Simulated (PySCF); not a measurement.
O4Os, charge -1, doublet, geometry from GFN2-xTB of the parent state (such geometries of metal compounds can be far from the true shape) (a state made from the parent by changing its charge; the spin is typed, not shown lowest) (core potentials on Os) (a gas-phase anion, which may not be bound at this level).

Here is a job for PySCF.
```python
from pyscf import gto, scf, dft

mol = gto.Mole()
mol.atom = '''
    Os    0.000000   -0.000000    0.000000
    O     1.112794    0.658356   -0.975418
    O     0.738504   -0.820376    1.185234
    O    -0.936291   -1.009404   -0.853021
    O    -0.915007    1.171423    0.643205
'''
mol.basis = 'def2-sv(p)'
mol.ecp = {'Os': 'def2-sv(p)'}
mol.charge = -1
mol.spin = 1
mol.verbose = 3
mol.build()

mf = dft.ROKS(mol)
mf.xc = 'camb3lyp'
mf.kernel()
```

Task: Predict the nuclear repulsion energy from PySCF with CAMB3LYP/def2-SV(P).

Result: 244.1154 Eh

Task: Predict the Mulliken (on the basis functions themselves) charges in atom order from CAMB3LYP/def2-SV(P).

Result: Os1 1.62, O2 -0.66, O3 -0.66, O4 -0.66, O5 -0.66

A gas-phase anion may not be bound at this level; its values then depend on the basis.

These values belong to the state on which the SCF converged, which isn't shown to be the lowest.
